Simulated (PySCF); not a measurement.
Isomers of C4H8OSSi, one GFN2-xTB conformer each. Single-point energies are computed at PBE0/pcSseg-1 (PySCF, gas phase, no added dispersion term), electronic only.

```tsv
SMILES	GFN2-xTB relative energy (kcal/mol)
C=C[SiH2]OC(C)=S	15.0
CC#C[Si@](C)(O)S	17.5
C=C[Si@@H]1OCCS1	0.0
C=CO[SiH2]SC=C	10.0
O=C[C@H]1CSC[SiH2]1	38.0
```

Conformers: `[CH2:1]=[CH:2][SiH2:3][O:4][C:5]([CH3:6])=[S:7]` with C1–C2–Si3–O4 179°, C2–Si3–O4–C5 180°, Si3–O4–C5–C6 180°; `[CH3:1][C:2]#[C:3][Si@:4]([CH3:5])([OH:6])[SH:7]` with C3–Si4–O6–H -74°, C3–Si4–S7–H -60°; `[CH2:1]=[CH:2][Si@@H:3]1[O:4][CH2:5][CH2:6][S:7]1` with C1–C2–Si3–O4 7°, C2–Si3–O4–C5 -135°, Si3–O4–C5–C6 39°, O4–C5–C6–S7 -45°, C5–C6–S7–Si3 29°; `[CH2:1]=[CH:2][O:3][SiH2:4][S:5][CH:6]=[CH2:7]` with C1–C2–O3–Si4 -2°, C2–O3–Si4–S5 180°, O3–Si4–S5–C6 179°, Si4–S5–C6–C7 0°; `[O:1]=[CH:2][C@H:3]1[CH2:4][S:5][CH2:6][SiH2:7]1` with O1–C2–C3–C4 -22°, C2–C3–C4–S5 159°, C3–C4–S5–C6 -51°, C4–S5–C6–Si7 39°, S5–C6–Si7–C3 -19°.

Task: What does PBE0/pcSseg-1 give for the same structures?

Result: 
| SMILES | PBE0/pcSseg-1 E (Eh) | PBE0/pcSseg-1 (kcal/mol) | GFN2-xTB (kcal/mol) | point group |
| --- | --- | --- | --- | --- |
| CC#C[Si@](C)(O)S | -919.60549 | 0.0 | 17.5 | C1 |
| C=C[Si@@H]1OCCS1 | -919.59904 | 4.0 | 0.0 | C1 |
| C=C[SiH2]OC(C)=S | -919.56295 | 26.7 | 15.0 | near Cs |
| O=C[C@H]1CSC[SiH2]1 | -919.55664 | 30.7 | 38.0 | C1 |
| C=CO[SiH2]SC=C | -919.55281 | 33.1 | 10.0 | near Cs |

GFN2-xTB puts C=C[Si@@H]1OCCS1 lowest instead; measured from each level's own lowest isomer, the values differ by up to 23.1 kcal/mol (C=CO[SiH2]SC=C: 10.0 against 33.1). As drawn, the lowest has a C≡C bond, an O–H bond and an S–H bond, which the highest lacks; the highest has a C=C bond outside aromatic rings, which the lowest lacks. Neighbours under 2.5 kcal/mol apart (O=C[C@H]1CSC[SiH2]1 and C=CO[SiH2]SC=C) can change places with a better method, another conformer or zero-point energy.

Task: Which frontier levels, dipoles and rotational constants go with these structures?

Result: 
| SMILES | HOMO (eV, PBE0/pcSseg-1) | LUMO (eV) | dipole (D) | A, B, C (MHz) |
| --- | --- | --- | --- | --- |
| CC#C[Si@](C)(O)S | -7.09 | 0.00 | 2.56 | 2296, 973.6, 849.3 |
| C=C[Si@@H]1OCCS1 | -6.76 | -0.68 | 1.42 | 2917, 1438, 1199 |
| C=C[SiH2]OC(C)=S | -6.63 | -1.44 | 2.60 | 4403, 877.7, 741.5 |
| O=C[C@H]1CSC[SiH2]1 | -6.47 | -0.72 | 2.54 | 2898, 1394, 1066 |
| C=CO[SiH2]SC=C | -6.66 | -0.12 | 1.58 | 5580, 837.2, 734.2 |

Task: As an exercise, what shares would exp(−E/RT) give at 1000 K from these electronic energies alone (no entropy, no degeneracies)?

Result: RT = 1.987 kcal/mol: CC#C[Si@](C)(O)S 88.5 %, C=C[Si@@H]1OCCS1 11.5 %, C=C[SiH2]OC(C)=S under 0.1 %, O=C[C@H]1CSC[SiH2]1 under 0.1 %, C=CO[SiH2]SC=C under 0.1 %.

Timing: 5 timed runs behind this (PBE0/pcSseg-1 NMR shielding; inputs of 15 atoms) needed 41 to 57 s of wall time each (median 45 s), on one thread of Arm Neoverse N1. The hosts were shared with other jobs.
